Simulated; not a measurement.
Molecular dynamics of Ac12HCl

Input:

```yaml
accuracy: low
crystal:
  lattice:
    - [7.509474, 0.0, 0.0]
    - [3.754737, 6.503395, 0.0]
    - [0.0, 0.0, 20.13146]
  atoms:
    - { symbol: Ac, position: [0.1666667, 0.1666667, 0.0496735] }
    - { symbol: Ac, position: [0.6666667, 0.1666667, 0.0496735] }
    - { symbol: Ac, position: [0.1666667, 0.6666667, 0.0496735] }
    - { symbol: Ac, position: [0.6666667, 0.6666667, 0.0496735] }
    - { symbol: Ac, position: [-0.15659804, 0.33556515, 0.19220254] }
    - { symbol: Ac, position: [0.31026948, 0.34228467, 0.19294498] }
    - { symbol: Ac, position: [-0.18502224, 0.85389992, 0.21419729] }
    - { symbol: Ac, position: [0.32557212, 0.83549581, 0.19695266] }
    - { symbol: Ac, position: [0.05435006, -0.04754701, 0.36479106] }
    - { symbol: Ac, position: [0.53251114, 0.0226475, 0.37583236] }
    - { symbol: Ac, position: [-0.003726, 0.49115648, 0.35203388] }
    - { symbol: Ac, position: [0.50057364, 0.51062818, 0.33896833] }
    - { symbol: Cl, position: [0.57535074, 0.13496872, 0.51965856] }
    - { symbol: H, position: [0.6983494, -0.05684497, 0.53843984] }
basis:
  ecutwfc: 600.0
kpoints:
  mp_grid: { grid: [2, 2, 1] }
hamiltonian:
  xc: pbesol
scf:
  occupations: { method: fermi_dirac, width: 0.1 }
  lower_state_search: "off"
  max_iter: 79
md:
  timestep: 3.0
  n_steps: 70
  ensemble: nvt_langevin
  temperature: 1400.0
  initial_velocities: maxwell_boltzmann
  seed: 890574
  friction: 0.005
  constraints: [{ sites: [0, 1, 2, 3] }]
```

Command:

```bash
$ dft run input.yaml --threads 4 --pin off --max-ram 10240MiB --backend cpu --events-out ev --progress --plain --runs-dir out
```

It goes on from the last frame of an earlier run, with new velocities.

Output, in part (step lines):

```
md step     0: t =     0.00 fs  T =  1400.0 K  F+E_penalty+E_count = -191372.14904743 eV  E_kin = 1.809640 eV  (12 SCF iters)
md step     1: t =     3.00 fs  T =  1417.1 K  F+E_penalty+E_count = -191371.42949653 eV  E_kin = 1.831708 eV  (9 SCF iters)
md step     2: t =     6.00 fs  T =  2093.8 K  F+E_penalty+E_count = -191371.59511598 eV  E_kin = 2.706425 eV  (13 SCF iters)
md step     3: t =     9.00 fs  T =  1665.3 K  F+E_penalty+E_count = -191371.09863682 eV  E_kin = 2.152522 eV  (15 SCF iters)
md step     4: t =    12.00 fs  T =  1516.3 K  F+E_penalty+E_count = -191370.89607114 eV  E_kin = 1.959964 eV  (14 SCF iters)
md step     5: t =    15.00 fs  T =  1602.5 K  F+E_penalty+E_count = -191370.81081529 eV  E_kin = 2.071335 eV  (11 SCF iters)
md step     6: t =    18.00 fs  T =  1544.7 K  F+E_penalty+E_count = -191370.80382466 eV  E_kin = 1.996623 eV  (8 SCF iters)
md step     7: t =    21.00 fs  T =  1642.0 K  F+E_penalty+E_count = -191370.89208411 eV  E_kin = 2.122491 eV  (9 SCF iters)
md step     8: t =    24.00 fs  T =  1665.5 K  F+E_penalty+E_count = -191371.07968612 eV  E_kin = 2.152767 eV  (8 SCF iters)
md step     9: t =    27.00 fs  T =  1776.0 K  F+E_penalty+E_count = -191371.36663961 eV  E_kin = 2.295627 eV  (9 SCF iters)
md step    10: t =    30.00 fs  T =  1980.8 K  F+E_penalty+E_count = -191371.79319638 eV  E_kin = 2.560436 eV  (8 SCF iters)
md step    11: t =    33.00 fs  T =  2524.1 K  F+E_penalty+E_count = -191372.34117868 eV  E_kin = 3.262611 eV  (8 SCF iters)
md step    12: t =    36.00 fs  T =  2313.6 K  F+E_penalty+E_count = -191372.35231302 eV  E_kin = 2.990495 eV  (9 SCF iters)
md step    13: t =    39.00 fs  T =  1344.0 K  F+E_penalty+E_count = -191370.67876912 eV  E_kin = 1.737251 eV  (10 SCF iters)
md step    14: t =    42.00 fs  T =  2356.2 K  F+E_penalty+E_count = -191372.30898945 eV  E_kin = 3.045640 eV  (9 SCF iters)
md step    15: t =    45.00 fs  T =  2570.8 K  F+E_penalty+E_count = -191372.24240919 eV  E_kin = 3.323017 eV  (9 SCF iters)
md step    16: t =    48.00 fs  T =  2289.0 K  F+E_penalty+E_count = -191371.69836255 eV  E_kin = 2.958784 eV  (9 SCF iters)
md step    17: t =    51.00 fs  T =  1888.4 K  F+E_penalty+E_count = -191371.29947797 eV  E_kin = 2.440885 eV  (9 SCF iters)
md step    18: t =    54.00 fs  T =  1697.6 K  F+E_penalty+E_count = -191371.08162075 eV  E_kin = 2.194279 eV  (10 SCF iters)
md step    19: t =    57.00 fs  T =  1566.3 K  F+E_penalty+E_count = -191370.98968618 eV  E_kin = 2.024622 eV  (9 SCF iters)
md step    20: t =    60.00 fs  T =  1435.5 K  F+E_penalty+E_count = -191370.96141829 eV  E_kin = 1.855591 eV  (9 SCF iters)
md step    21: t =    63.00 fs  T =  1382.8 K  F+E_penalty+E_count = -191370.97268791 eV  E_kin = 1.787441 eV  (6 SCF iters)
md step    22: t =    66.00 fs  T =  1222.7 K  F+E_penalty+E_count = -191371.01884493 eV  E_kin = 1.580426 eV  (7 SCF iters)
md step    23: t =    69.00 fs  T =  1268.5 K  F+E_penalty+E_count = -191371.10657117 eV  E_kin = 1.639649 eV  (7 SCF iters)
md step    24: t =    72.00 fs  T =  1342.9 K  F+E_penalty+E_count = -191371.24488177 eV  E_kin = 1.735839 eV  (7 SCF iters)
md step    25: t =    75.00 fs  T =  1505.3 K  F+E_penalty+E_count = -191371.46108360 eV  E_kin = 1.945721 eV  (9 SCF iters)
md step    26: t =    78.00 fs  T =  1821.2 K  F+E_penalty+E_count = -191371.81881859 eV  E_kin = 2.354117 eV  (8 SCF iters)
md step    27: t =    81.00 fs  T =  2172.7 K  F+E_penalty+E_count = -191372.44586680 eV  E_kin = 2.808433 eV  (8 SCF iters)
md step    28: t =    84.00 fs  T =  2960.0 K  F+E_penalty+E_count = -191373.32482244 eV  E_kin = 3.826128 eV  (10 SCF iters)
md step    29: t =    87.00 fs  T =  3313.4 K  F+E_penalty+E_count = -191373.89482220 eV  E_kin = 4.282874 eV  (9 SCF iters)
md step    30: t =    90.00 fs  T =  3127.0 K  F+E_penalty+E_count = -191373.60145150 eV  E_kin = 4.041913 eV  (9 SCF iters)
md step    31: t =    93.00 fs  T =  2362.0 K  F+E_penalty+E_count = -191372.66783296 eV  E_kin = 3.053112 eV  (10 SCF iters)
md step    32: t =    96.00 fs  T =  2720.9 K  F+E_penalty+E_count = -191373.30008869 eV  E_kin = 3.517042 eV  (9 SCF iters)
md step    33: t =    99.00 fs  T =  3188.0 K  F+E_penalty+E_count = -191373.92324059 eV  E_kin = 4.120859 eV  (10 SCF iters)
md step    34: t =   102.00 fs  T =  2506.0 K  F+E_penalty+E_count = -191373.49543209 eV  E_kin = 3.239202 eV  (9 SCF iters)
md step    35: t =   105.00 fs  T =  2099.2 K  F+E_penalty+E_count = -191373.06679442 eV  E_kin = 2.713457 eV  (9 SCF iters)
md step    36: t =   108.00 fs  T =  2066.2 K  F+E_penalty+E_count = -191372.84123232 eV  E_kin = 2.670806 eV  (10 SCF iters)
md step    37: t =   111.00 fs  T =  2448.6 K  F+E_penalty+E_count = -191373.37559972 eV  E_kin = 3.165006 eV  (10 SCF iters)
md step    38: t =   114.00 fs  T =  2186.5 K  F+E_penalty+E_count = -191373.57439491 eV  E_kin = 2.826223 eV  (10 SCF iters)
md step    39: t =   117.00 fs  T =  1260.8 K  F+E_penalty+E_count = -191371.16549856 eV  E_kin = 1.629672 eV  (10 SCF iters)
md step    40: t =   120.00 fs  T =  2705.1 K  F+E_penalty+E_count = -191373.51892574 eV  E_kin = 3.496573 eV  (10 SCF iters)
md step    41: t =   123.00 fs  T =  1851.0 K  F+E_penalty+E_count = -191371.91742730 eV  E_kin = 2.392562 eV  (10 SCF iters)
md step    42: t =   126.00 fs  T =  1436.7 K  F+E_penalty+E_count = -191371.16853224 eV  E_kin = 1.857044 eV  (10 SCF iters)
md step    43: t =   129.00 fs  T =  1495.7 K  F+E_penalty+E_count = -191371.60358013 eV  E_kin = 1.933381 eV  (9 SCF iters)
md step    44: t =   132.00 fs  T =  1680.8 K  F+E_penalty+E_count = -191371.88567498 eV  E_kin = 2.172549 eV  (9 SCF iters)
md step    45: t =   135.00 fs  T =  2164.6 K  F+E_penalty+E_count = -191372.30221179 eV  E_kin = 2.797915 eV  (8 SCF iters)
md step    46: t =   138.00 fs  T =  3011.2 K  F+E_penalty+E_count = -191373.56596115 eV  E_kin = 3.892261 eV  (9 SCF iters)
md step    47: t =   141.00 fs  T =  3577.5 K  F+E_penalty+E_count = -191374.28139208 eV  E_kin = 4.624226 eV  (10 SCF iters)
md step    48: t =   144.00 fs  T =  3157.4 K  F+E_penalty+E_count = -191373.54995988 eV  E_kin = 4.081305 eV  (10 SCF iters)
md step    49: t =   147.00 fs  T =  2698.8 K  F+E_penalty+E_count = -191372.82732105 eV  E_kin = 3.488487 eV  (9 SCF iters)
md step    50: t =   150.00 fs  T =  2542.5 K  F+E_penalty+E_count = -191372.87679160 eV  E_kin = 3.286422 eV  (10 SCF iters)
md step    51: t =   153.00 fs  T =  2307.0 K  F+E_penalty+E_count = -191372.19012341 eV  E_kin = 2.982027 eV  (9 SCF iters)
md step    52: t =   156.00 fs  T =  3474.5 K  F+E_penalty+E_count = -191373.72762632 eV  E_kin = 4.491162 eV  (10 SCF iters)
md step    53: t =   159.00 fs  T =  3056.9 K  F+E_penalty+E_count = -191373.33438176 eV  E_kin = 3.951372 eV  (9 SCF iters)
md step    54: t =   162.00 fs  T =  2577.9 K  F+E_penalty+E_count = -191372.89940493 eV  E_kin = 3.332158 eV  (10 SCF iters)
md step    55: t =   165.00 fs  T =  2236.0 K  F+E_penalty+E_count = -191372.29134575 eV  E_kin = 2.890217 eV  (10 SCF iters)
md step    56: t =   168.00 fs  T =  2033.8 K  F+E_penalty+E_count = -191371.96880565 eV  E_kin = 2.628866 eV  (9 SCF iters)
md step    57: t =   171.00 fs  T =  2188.5 K  F+E_penalty+E_count = -191372.09798520 eV  E_kin = 2.828868 eV  (9 SCF iters)
md step    58: t =   174.00 fs  T =  2215.4 K  F+E_penalty+E_count = -191372.35386976 eV  E_kin = 2.863661 eV  (10 SCF iters)
md step    59: t =   177.00 fs  T =  2683.7 K  F+E_penalty+E_count = -191372.82800358 eV  E_kin = 3.468935 eV  (10 SCF iters)
md step    60: t =   180.00 fs  T =  2961.6 K  F+E_penalty+E_count = -191373.40605338 eV  E_kin = 3.828214 eV  (9 SCF iters)
md step    61: t =   183.00 fs  T =  3521.4 K  F+E_penalty+E_count = -191373.94991292 eV  E_kin = 4.551734 eV  (9 SCF iters)
md step    62: t =   186.00 fs  T =  3615.8 K  F+E_penalty+E_count = -191374.14438748 eV  E_kin = 4.673790 eV  (9 SCF iters)
md step    63: t =   189.00 fs  T =  2696.5 K  F+E_penalty+E_count = -191372.81958188 eV  E_kin = 3.485514 eV  (10 SCF iters)
md step    64: t =   192.00 fs  T =  2517.5 K  F+E_penalty+E_count = -191372.86372788 eV  E_kin = 3.254138 eV  (10 SCF iters)
md step    65: t =   195.00 fs  T =  3215.4 K  F+E_penalty+E_count = -191373.79363594 eV  E_kin = 4.156276 eV  (10 SCF iters)
md step    66: t =   198.00 fs  T =  3000.3 K  F+E_penalty+E_count = -191373.58205853 eV  E_kin = 3.878229 eV  (9 SCF iters)
md step    67: t =   201.00 fs  T =  3048.4 K  F+E_penalty+E_count = -191373.48345537 eV  E_kin = 3.940401 eV  (9 SCF iters)
md step    68: t =   204.00 fs  T =  2927.0 K  F+E_penalty+E_count = -191373.37328407 eV  E_kin = 3.783476 eV  (9 SCF iters)
md step    69: t =   207.00 fs  T =  2886.9 K  F+E_penalty+E_count = -191373.33823296 eV  E_kin = 3.731620 eV  (11 SCF iters)
md step    70: t =   210.00 fs  T =  3201.3 K  F+E_penalty+E_count = -191373.49386871 eV  E_kin = 4.137979 eV  (9 SCF iters)
```

The run went to its last step. The mean temperature of the second half is 84 % above the set value. A step of 3 fs is long for free X–H stretches (periods near 10 fs) and can bias their spread and the temperature. A run of 0.21 ps of so small a system gives no equilibrium averages. Limits of this set-up: coarse k mesh, thin slab, slab without dipole correction, no dispersion correction for a molecule that may bind weakly, a typed lattice constant that wasn't relaxed here, low accuracy level.

Mean squared displacements from the first frame to the last: Ac 0.14 Å², Cl 5.23 Å², H 17.52 Å².

Last frame:

```xyz
14
Lattice="7.5095 0.0000 0.0000 3.7547 6.5034 0.0000 0.0000 0.0000 20.1315" Properties=species:S:1:pos:R:3
Ac 1.877 1.084 1.000
Ac 5.632 1.084 1.000
Ac 3.755 4.336 1.000
Ac 7.510 4.336 1.000
Ac -0.016 2.175 3.937
Ac 3.574 1.861 4.440
Ac 1.595 5.440 3.865
Ac 5.417 5.447 3.845
Ac 0.350 0.324 7.075
Ac 3.934 0.287 7.859
Ac 1.609 3.397 7.084
Ac 5.902 3.722 6.997
Cl 3.631 2.681 9.723
H 7.404 2.654 9.183
```

Run time: 22 min on 4 threads of Intel(R) Xeon(R) Platinum 8488C (Sapphire Rapids) (shared host), peak memory 6.6 GiB.
